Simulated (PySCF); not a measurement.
C$_{3}$H$_{12}$AlN, triplet, at a GFN2-xTB geometry (such geometries of metal compounds can be far from the true shape) (a higher spin typed on purpose: for a closed-shell molecule this is an excited state); CASSCF(6,7)/STO-3G (PySCF).

Input for PySCF:
```python
from pyscf import gto, scf, mcscf
import numpy

mol = gto.M(
    atom='''
Al    0.81873768    1.36441935    0.77587352
H     2.22034641    0.68799435    0.33704137
H    -0.48797782    1.21833134    2.01168345
H     0.94022696    0.52069399    2.25709670
C     0.28065778   -0.28600427   -1.58918674
N    -0.22449016   -0.29329622   -0.22703510
C    -1.66435818   -0.10464140   -0.23485039
C     0.12331720   -1.54283183    0.42380000
H    -0.14704040   -1.09773556   -2.18825285
H     1.36444976   -0.38567613   -1.56444240
H     0.03908506    0.66997180   -2.05517478
H    -2.03424101   -0.11254544    0.78911443
H    -2.17530779   -0.88635693   -0.80896968
H    -1.89375172    0.86749376   -0.67281540
H    -0.26221491   -2.41064174   -0.12387365
H     1.20823544   -1.60885511    0.48917931
H    -0.28166966   -1.54618728    1.43372622
''',
    basis='sto-3g',
    spin=2,
    verbose=4,
)

mf = scf.ROHF(mol)
mf.kernel()
mc = mcscf.CASSCF(mf, 7, 6)
mc.fix_spin_(ss=2.0)
mc.kernel()
occ = numpy.linalg.eigvalsh(mc.fcisolver.make_rdm1(mc.ci, mc.ncas, mc.nelecas))[::-1]
ss = mc.fcisolver.spin_square(mc.ci, mc.ncas, mc.nelecas)[0]
print('natural occupations', occ.round(4), ' <S^2>', round(ss, 4))
```

It wrote (shortened):

```
PySCF version 2.14.0

[INPUT] verbose = 4
[INPUT] num. atoms = 17
[INPUT] num. electrons = 50
[INPUT] charge = 0
[INPUT] spin (= nelec alpha-beta = 2S) = 2
[INPUT] symmetry False subgroup None
[INPUT] Mole.unit = angstrom
[INPUT] Symbol           X                Y                Z      unit          X                Y                Z       unit  Magmom
[...]
nuclear repulsion = 250.491549011581
number of shells = 29
number of NR pGTOs = 123
number of NR cGTOs = 41
basis = sto-3g
ecp = {}

******** <class 'pyscf.scf.rohf.ROHF'> ********
method = ROHF
initial guess = minao
damping factor = 0
level_shift factor = 0
DIIS = <class 'pyscf.scf.diis.CDIIS'>
diis_start_cycle = 1
diis_space = 8
diis_damp = 0
SCF conv_tol = 1e-09
SCF conv_tol_grad = None
SCF max_cycles = 50
direct_scf = True
direct_scf_tol = 1e-13
num. doubly occ = 24  num. singly occ = 2
Set gradient conv threshold to 3.16228e-05
init E= -412.174130891229
[...]
cycle= 1 E= -411.653243795184  delta_E= 0.521  |g|= 0.264  |ddm|= 3.34
[...]
cycle= 2 E= -411.701733834318  delta_E= -0.0485  |g|= 0.0737  |ddm|= 0.497
[...]
cycle= 3 E= -411.705570678916  delta_E= -0.00384  |g|= 0.0188  |ddm|= 0.148
[...]
cycle= 4 E= -411.706005360258  delta_E= -0.000435  |g|= 0.00538  |ddm|= 0.0522
[...]
cycle= 5 E= -411.706095945672  delta_E= -9.06e-05  |g|= 0.00321  |ddm|= 0.0216
[...]
cycle= 6 E= -411.706145402144  delta_E= -4.95e-05  |g|= 0.00181  |ddm|= 0.0192
[...]
cycle= 7 E= -411.706167152571  delta_E= -2.18e-05  |g|= 0.000479  |ddm|= 0.0196
[...]
cycle= 8 E= -411.706167929555  delta_E= -7.77e-07  |g|= 6.01e-05  |ddm|= 0.00398
[...]
cycle= 9 E= -411.706167937058  delta_E= -7.5e-09  |g|= 1.27e-05  |ddm|= 0.000331
[...]
cycle= 10 E= -411.706167937291  delta_E= -2.33e-10  |g|= 3.03e-06  |ddm|= 5.25e-05
[...]
Extra cycle  E= -411.706167937303  delta_E= -1.21e-11  |g|= 1.23e-06  |ddm|= 8.08e-06
converged SCF energy = -411.706167937303

******** <class 'pyscf.mcscf.mc1step.CASSCF'> ********
CAS (4e+2e, 7o), ncore = 22, nvir = 12
max_cycle_macro = 50
max_cycle_micro = 4
conv_tol = 1e-07
conv_tol_grad = None
orbital rotation max_stepsize = 0.02
orbital rotation threshold for CI restart = 0.01
augmented hessian ah_max_cycle = 30
augmented hessian ah_conv_tol = 1e-12
augmented hessian ah_linear dependence = 1e-14
augmented hessian ah_level shift = 1e-08
augmented hessian ah_start_tol = 2.5
augmented hessian ah_start_cycle = 3
augmented hessian ah_grad_trust_region = 3
kf_trust_region = 3
kf_interval = 4
ci_response_space = 4
ci_grad_trust_region = 3
with_dep4 0
natorb = False
canonicalization = True
sorting_mo_energy = False
ao2mo_level = 2
internal_rotation = False
******** <class 'pyscf.fci.addons.SpinPenaltyFCISolver'> ********
max. cycles = 50
conv_tol = 1e-08
davidson only = True
linear dependence = 1e-12
level shift = 0.001
max iter space = 12
nroots = 1
pspace_size = 400
spin = None
CASCI E = -411.708626871902  S^2 = 2.0000000
Set conv_tol_grad to 0.000316228
macro iter   1 ( 21 JK    4 micro), CASSCF E = -411.713827072396  dE = -5.20020049e-03  S^2 = 2.0000000
               |grad[o]|=0.00525  |grad[c]|=0.0152  |ddm|=0.0389  |maxRot[o]|=0.311
macro iter   2 ( 21 JK    4 micro), CASSCF E = -411.724031933958  dE = -1.02048616e-02  S^2 = 2.0000000
               |grad[o]|=0.0111  |grad[c]|=0.0162  |ddm|=0.0285  |maxRot[o]|=0.311
macro iter   3 ( 21 JK    4 micro), CASSCF E = -411.734500806436  dE = -1.04688725e-02  S^2 = 2.0000000
               |grad[o]|=0.0155  |grad[c]|=0.0183  |ddm|=0.0211  |maxRot[o]|=0.311
macro iter   4 ( 21 JK    4 micro), CASSCF E = -411.738123412092  dE = -3.62260566e-03  S^2 = 2.0000000
               |grad[o]|=0.00914  |grad[c]|=0.0172  |ddm|=0.00884  |maxRot[o]|=0.305
macro iter   5 ( 21 JK    4 micro), CASSCF E = -411.742881199807  dE = -4.75778772e-03  S^2 = 2.0000000
               |grad[o]|=0.00865  |grad[c]|=0.0186  |ddm|=0.0102  |maxRot[o]|=0.278
macro iter   6 ( 21 JK    4 micro), CASSCF E = -411.749057169772  dE = -6.17596996e-03  S^2 = 2.0000000
[...]
               |grad[o]|=0.0069  |grad[c]|=0.00628  |ddm|=0.00205  |maxRot[o]|=0.000496
macro iter  33 ( 21 JK    4 micro), CASSCF E = -411.752536538395  dE = -2.22999677e-06  S^2 = 2.0000000
               |grad[o]|=0.0069  |grad[c]|=0.00627  |ddm|=0.00205  |maxRot[o]|=0.000412
macro iter  34 ( 21 JK    4 micro), CASSCF E = -411.752538348169  dE = -1.80977435e-06  S^2 = 2.0000000
               |grad[o]|=0.00689  |grad[c]|=0.00626  |ddm|=0.00204  |maxRot[o]|=0.000343
macro iter  35 ( 21 JK    4 micro), CASSCF E = -411.752539825251  dE = -1.47708124e-06  S^2 = 2.0000000
               |grad[o]|=0.00689  |grad[c]|=0.00626  |ddm|=0.00203  |maxRot[o]|=0.000285
macro iter  36 ( 21 JK    4 micro), CASSCF E = -411.752541035309  dE = -1.21005797e-06  S^2 = 2.0000000
               |grad[o]|=0.00689  |grad[c]|=0.00625  |ddm|=0.00203  |maxRot[o]|=0.000238
macro iter  37 ( 21 JK    4 micro), CASSCF E = -411.752542029964  dE = -9.94655579e-07  S^2 = 2.0000000
               |grad[o]|=0.00688  |grad[c]|=0.00625  |ddm|=0.00202  |maxRot[o]|=0.000199
macro iter  38 ( 21 JK    4 micro), CASSCF E = -411.752542849658  dE = -8.19693469e-07  S^2 = 2.0000000
               |grad[o]|=0.00688  |grad[c]|=0.00624  |ddm|=0.00202  |maxRot[o]|=0.000166
macro iter  39 ( 21 JK    4 micro), CASSCF E = -411.752543526819  dE = -6.77161438e-07  S^2 = 2.0000000
               |grad[o]|=0.00688  |grad[c]|=0.00624  |ddm|=0.00202  |maxRot[o]|=0.000139
macro iter  40 ( 21 JK    4 micro), CASSCF E = -411.752544087318  dE = -5.60498563e-07  S^2 = 2.0000000
               |grad[o]|=0.00688  |grad[c]|=0.00624  |ddm|=0.00201  |maxRot[o]|=0.000117
macro iter  41 ( 21 JK    4 micro), CASSCF E = -411.752544552161  dE = -4.64843765e-07  S^2 = 2.0000000
               |grad[o]|=0.00688  |grad[c]|=0.00624  |ddm|=0.00201  |maxRot[o]|=9.81e-05
macro iter  42 ( 11 JK    2 micro), CASSCF E = -411.752545227760  dE = -6.75598699e-07  S^2 = 2.0000000
               |grad[o]|=0.00688  |grad[c]|=0.00518  |ddm|=0.000317  |maxRot[o]|=0.000161
macro iter  43 ( 11 JK    2 micro), CASSCF E = -411.752545771320  dE = -5.43559793e-07  S^2 = 2.0000000
               |grad[o]|=0.00688  |grad[c]|=0.00518  |ddm|=0.000296  |maxRot[o]|=0.000124
macro iter  44 ( 11 JK    2 micro), CASSCF E = -411.752546163816  dE = -3.92496247e-07  S^2 = 2.0000000
               |grad[o]|=0.00688  |grad[c]|=0.00518  |ddm|=0.000325  |maxRot[o]|=8.83e-05
macro iter  45 ( 11 JK    2 micro), CASSCF E = -411.752546429039  dE = -2.65222582e-07  S^2 = 2.0000000
               |grad[o]|=0.00688  |grad[c]|=0.00518  |ddm|=0.000306  |maxRot[o]|=6.03e-05
macro iter  46 ( 11 JK    2 micro), CASSCF E = -411.752546622793  dE = -1.93754488e-07  S^2 = 2.0000000
               |grad[o]|=0.00688  |grad[c]|=0.00518  |ddm|=0.000303  |maxRot[o]|=4.24e-05
macro iter  47 ( 11 JK    2 micro), CASSCF E = -411.752546744581  dE = -1.21788048e-07  S^2 = 2.0000000
               |grad[o]|=0.00688  |grad[c]|=0.00518  |ddm|=0.000311  |maxRot[o]|=2.85e-05
macro iter  48 ( 11 JK    2 micro), CASSCF E = -411.752546843037  dE = -9.84560415e-08  S^2 = 2.0000000
               |grad[o]|=0.00688  |grad[c]|=0.00518  |ddm|=0.000316  |maxRot[o]|=2.15e-05
macro iter  49 ( 21 JK    4 micro), CASSCF E = -411.753240761405  dE = -6.93918368e-04  S^2 = 2.0000000
               |grad[o]|=0.00688  |grad[c]|=0.00322  |ddm|=0.00192  |maxRot[o]|=0.048
macro iter  50 ( 20 JK    4 micro), CASSCF E = -411.753931525528  dE = -6.90764123e-04  S^2 = 2.0000000
               |grad[o]|=0.00519  |grad[c]|=0.0022  |ddm|=0.000921  |maxRot[o]|=0.0766
1-step CASSCF not converged,  50 macro (975 JK 186 micro) steps
CASSCF canonicalization
Density matrix diagonal elements [1.96685441 1.96117728 1.00575182 0.99569321 0.01437659 0.02164998
 0.0344967 ]
CASSCF energy = -411.753931525528
CASCI E = -411.753931525528  E(CI) = -6.45359843886786  S^2 = 2.0000000
natural occupations [1.973  1.9583 1.0052 0.9946 0.0335 0.0271 0.0082]  <S^2> 2.0
```

Convergence was not reached.
